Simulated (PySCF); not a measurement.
# A survey of 29Si NMR shifts

- GFN2-xTB structure
- GIAO PBE0/pcSseg-1 shieldings
- program: PySCF 2.14
- one conformer, no solvent model, non-relativistic, one averaged value for each set of equivalent atoms

Shieldings were converted by a linear fit to measured shifts: 29Si: δ = 279.94 − 0.822σ (rms 8.9 ppm, 72 shifts, 25.8 ppm with the 6 outliers that the fit left out vs TMS, solution or neat liquid). A few per cent of atoms miss by over 2 rms, more outside the fitted compound classes.

**Question.** Give the 29Si shifts of `N#C[Si](N)(O)C#N`, `CN[Si@@H]1[SiH2]C(F)=C1C`, `F[Si](F)(F)OC([SiH3])[SiH3]`, `CC[C@@H]1[SiH2][SiH2][C@H]1F`, `C#C[SiH2]C[Si@@H](F)NC`, `F[C@@H]1C[SiH2][C@H]([SiH3])C1`, `CC(C)(CS)[Si@@H](F)S[SiH3]`, `N#CC[Si](O)(O)OC=O`, `C#C[Si@@](C)(N)[SiH3]`.

**Answer.** 
```tsv
compound	environment	δ (ppm)
N#C[Si](N)(O)C#N	silicon bonded to 2 C, N, O	-75.6
[CH3:1][NH:2][Si@@H:3]1[SiH2:4][C:5]([F:6])=[C:7]1[CH3:8]	Si3: silicon bonded to C, N, Si, H, in a 4-membered ring	-36.3
[CH3:1][NH:2][Si@@H:3]1[SiH2:4][C:5]([F:6])=[C:7]1[CH3:8]	Si4: silicon bonded to C, Si, 2 H, in a 4-membered ring	-57.8
[F:1][Si:2]([F:3])([F:4])[O:5][CH:6]([SiH3:7])[SiH3:8]	Si7/8: silicon bonded to C, 3 H (×2)	-62.3
[F:1][Si:2]([F:3])([F:4])[O:5][CH:6]([SiH3:7])[SiH3:8]	Si2: silicon bonded to 3 F, O	-91.5
[CH3:1][CH2:2][C@@H:3]1[SiH2:4][SiH2:5][C@H:6]1[F:7]	Si5: silicon bonded to C, Si, 2 H, in a 4-membered ring	-56.1
[CH3:1][CH2:2][C@@H:3]1[SiH2:4][SiH2:5][C@H:6]1[F:7]	Si4: silicon bonded to C, Si, 2 H, in a 4-membered ring	-69.5
[CH:1]#[C:2][SiH2:3][CH2:4][Si@@H:5]([F:6])[NH:7][CH3:8]	Si5: silicon bonded to C, F, N, H	-11.3
[CH:1]#[C:2][SiH2:3][CH2:4][Si@@H:5]([F:6])[NH:7][CH3:8]	Si3: silicon bonded to 2 C, 2 H	-64.8
[F:1][C@@H:2]1[CH2:3][SiH2:4][C@H:5]([SiH3:6])[CH2:7]1	Si4: silicon bonded to 2 C, 2 H, in a 5-membered ring	-33.6
[F:1][C@@H:2]1[CH2:3][SiH2:4][C@H:5]([SiH3:6])[CH2:7]1	Si6: silicon bonded to C, 3 H	-61.3
[CH3:1][C:2]([CH3:3])([CH2:4][SH:5])[Si@@H:6]([F:7])[S:8][SiH3:9]	Si6: silicon bonded to C, F, S, H	14.5
[CH3:1][C:2]([CH3:3])([CH2:4][SH:5])[Si@@H:6]([F:7])[S:8][SiH3:9]	Si9: silicon bonded to S, 3 H	-55.9
N#CC[Si](O)(O)OC=O	silicon bonded to C, 3 O	-49.4
[CH:1]#[C:2][Si@@:3]([CH3:4])([NH2:5])[SiH3:6]	Si3: silicon bonded to 2 C, N, Si	-31.1
[CH:1]#[C:2][Si@@:3]([CH3:4])([NH2:5])[SiH3:6]	Si6: silicon bonded to Si, 3 H	-102.5
```

Time and hardware: 9 timed runs behind this (PBE0/pcSseg-1 NMR shielding; inputs of 10 to 22 atoms) took 21 s to 2.4 min of wall time each (median 53 s), on one thread of various Arm Neoverse and Intel Xeon processors. The hosts were shared with other jobs.
